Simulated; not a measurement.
# A basis-limit estimate, worked out

An elementary step of CH5BCl3N, singlet (BCl₃ ([Cl][B]([Cl])[Cl]) + CH₅N ([CH3][NH2]) → CH₄BCl₂N ([CH3][NH][B]([Cl])[Cl]) + HCl; B–Cl, H–N broken or loosened, B–N, Cl–H formed or tightened). “Start” and “end” are the PBE0-D4/def2-TZVP structures reached by relaxing down either side of its saddle point, with the molecules still in contact.

Basis: def2-TZVPP and def2-QZVPP; cores frozen in the correlated methods.

Energies in eV:

| quantity | end | start |
| --- | --- | --- |
| Hartree–Fock, triple zeta (X = 3) | -40779.82597 | -40780.26559 |
| Hartree–Fock, quadruple zeta (X = 4) | -40781.00998 | -40781.44433 |
| MP2 correlation, X = 3 | -29.18802 | -29.46707 |
| MP2 correlation, X = 4 | -31.68355 | -32.01021 |
| CCSD(T) correlation, X = 3 | -32.33847 | -32.52667 |

Problem. Work out the step energy at the basis limit: extrapolate Hartree–Fock as E(X) = E∞ + A exp(−7.88 √X) and the MP2 correlation as E(X) = E∞ + B X^−2.97 (the exponents that Neese and Valeev fitted for def2-TZVPP and QZVPP), then add CCSD(T) − MP2 in triple zeta.

Solution. Each step is linear, so take the differences first (end − start): Hartree–Fock 0.43962 (X = 3) and 0.43435 (X = 4); MP2 correlation 0.27905 and 0.32666; CCSD(T) correlation 0.18820.
Two points give E∞ = E(4) + w [E(4) − E(3)], with w = 1/(exp(7.88 (2 − √3)) − 1) = 0.1377 for Hartree–Fock and w = 1/((4/3)^2.97 − 1) = 0.7407 for the correlation.
Hartree–Fock: 0.43435 + 0.1377 × (-0.00527) = 0.4336 eV.
MP2 correlation: 0.32666 + 0.7407 × 0.04761 = 0.3619 eV.
CCSD(T) − MP2: 0.18820 − 0.27905 = -0.0909 eV.
Sum: 0.4336 + 0.3619 + (-0.0909) = 0.7046 eV, or 16.25 kcal/mol. Plain CCSD(T) in triple zeta gives 0.6278 eV, so the larger basis shifts the result by 0.0768 eV.

T1 diagnostic: at most 0.012.

The step is the kind of exchange with an N–H group that builds nitride films in atomic layer and chemical vapour deposition.

Labels in which every atom is bracketed show which atoms are joined, not bond orders.

For scale, one of the runs: CCSD(T)/def2-TZVPP, 289 basis functions, launched by `dft run in.yaml --threads 8 --pin off --events-out ev --progress --plain --max-ram 19148MiB`. Time: 3 min of wall clock on 8 CPU threads of an Arm Neoverse V2; the host was shared. Peak host memory: 8.8 GiB.
